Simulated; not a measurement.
Candidate structures and what became of them. [BHF]+, bonded H–B–F in every start (start angles at boron, in degrees). Multiplicity 1 throughout.

Calculation: frozen-core CCSD(T)/def2-TZVP, restricted.

```
      start  first stationary point     final structure  point group  ΔE (kcal/mol)
-  --------  ----------------------  ------------------  -----------  -------------
A  bent 120                 minimum  same bonds, linear          C∞v            0.0
B  bent 150                 minimum  same bonds, linear          C∞v            0.0
C    linear                 minimum  same bonds, linear          C∞v            0.0
D   bent 90                 minimum  same bonds, linear          C∞v            0.0
```

ΔE is the electronic energy of the final structure above the lowest one found. Bonds are judged by distance (1.2 times the sum of covalent radii, 1.32 for bridging hydrogen, 1.5 where pieces are held stiffly; atoms across a flat four-ring of two O, N, S or halogen bridges, and doubly bridged s-block atoms, are not joined). An optimiser finds the nearest stationary point, so a lower structure may exist.
